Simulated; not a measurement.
Values are calculated unless marked as measured or tabulated.
Question: These are the eigenvalues of the occupied orbitals of an atom or ion with whole-number occupations (Ry). Level of theory: Dirac Kohn-Sham, PBE, spin-unpolarised, spherical densities, finite nucleus; Fermi nuclear charge, rms radius of each element as measured or else 0.836 A^(1/3) + 0.57 fm (a radial shooting solver on a logarithmic mesh with Libxc functionals).

orbital  eigenvalue
1s1/2     -8280.849
2s1/2     -1542.514
2p1/2     -1488.390
2p3/2     -1221.964
3s1/2     -389.9771
3p1/2     -365.0554
3p3/2     -303.8538
3d3/2     -263.6925
3d5/2     -251.1998
4s1/2     -100.6878
4p1/2     -89.43562
4p3/2     -73.57030
4d3/2     -55.45861
4d5/2     -52.53084
4f5/2     -28.75581
4f7/2     -28.00096
5s1/2     -24.31615
5p1/2     -19.97928
5p3/2     -16.27966
5d3/2      -9.89590
5d5/2      -9.34642
6s1/2      -5.94894
6p1/2      -4.65699
6p3/2      -3.98535
5f5/2      -2.80938
5f7/2      -2.74676

Which element is it, and in what charge state? The configuration may be excited. Open shells, if any, are shared by 2j + 1.

Answer: Z = 91, protactinium, charge +4: Pa4+ in [Rn] 5f1. The list shows which subshells hold electrons but not how many an open one holds; the 1s level, -4140.4 hartree, gives Z - s = 91.0 by -(Z - s)^2/2, which with screening and relativity narrows Z to a few neighbours, and the depths of the outer levels then fix element, charge and occupations together.

Timing: the calculation behind this took 0.18 s on one thread (processor not recorded).
